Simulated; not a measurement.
Ionisation ladder of seaborgium, from Sg to Sg14+. Each ion is in the ground configuration listed by NIST, and IE = E(next ion) - E(this ion). Method: Dirac Kohn-Sham, PBE, spin-unpolarised, spherical densities, finite nucleus; open shells fill j = l - 1/2 first; Fermi nuclear charge, rms radius 5.97 fm (estimated from 0.836 A^(1/3) + 0.57 fm); computed with a radial shooting solver on a logarithmic mesh with Libxc functionals.

species      configuration  E (hartree)  IE, Delta-SCF (eV)  -e(HOMO) (eV)   HOMO  IE, NIST (eV)       kind  error (eV)
Sg       [Rn] 5f14 6d4 7s2  -40745.6967               8.059          3.995  6d3/2            7.8  semi-emp.      +0.259
Sg+      [Rn] 5f14 6d3 7s2  -40745.4005              17.651         12.394  6d3/2           17.1  semi-emp.      +0.551
Sg2+     [Rn] 5f14 6d3 7s1  -40744.7519              25.432         20.749  6d3/2           25.8  semi-emp.      -0.368
Sg3+         [Rn] 5f14 6d3  -40743.8173              35.337         29.757  6d3/2           35.5  semi-emp.      -0.163
Sg4+         [Rn] 5f14 6d2  -40742.5186              47.034         41.058  6d3/2           47.2  semi-emp.      -0.166
Sg5+         [Rn] 5f14 6d1  -40740.7901              59.437         53.128  6d3/2           59.3  semi-emp.      +0.137
Sg6+             [Rn] 5f14  -40738.6059              107.33         96.574  5f7/2            109     theory        -1.7
Sg7+             [Rn] 5f13  -40734.6615              129.49         118.25  5f7/2            122     theory        +7.5
Sg8+             [Rn] 5f12  -40729.9027              152.57         137.54  6p3/2            152     theory        +0.6
Sg9+             [Rn] 5f11  -40724.2958              176.50         156.56  6p3/2            170     theory        +6.5
Sg10+            [Rn] 5f10  -40717.8095              201.24         176.16  6p3/2            200     theory        +1.2
Sg11+             [Rn] 5f9  -40710.4142              226.73         196.33  6p3/2            224     theory        +2.7
Sg12+             [Rn] 5f8  -40702.0819              252.96         217.03  6p3/2            251     theory        +2.0
Sg13+             [Rn] 5f7  -40692.7858              279.88         238.25  6p3/2            285     theory        -5.1
Sg14+             [Rn] 5f6  -40682.5003              312.62         259.97  6p3/2            306     theory        +6.6

Reference values: NIST Atomic Spectra Database (exp. = measured, semi-emp. = semi-empirical, theory = theoretical value adopted there). The ionisation energy per charge of the ion left behind rises most, in proportion, at Sg6+ ([Rn] 5f14), from 9.906 to 15.333 eV. Against the entries that are not theoretical the mean signed error is +0.8 % and the largest +3.3 %. Spin polarisation and multiplet splitting are left out, so open shells lie too high by an amount that depends on their filling.

Beside tabulated values, note that spin-unpolarised runs miss the spin-polarisation part of the exchange energy of open shells.

Cost: 16 timed runs behind this needed 0.2 to 0.29 s of wall time each (median 0.24 s), on one thread (processor not recorded).
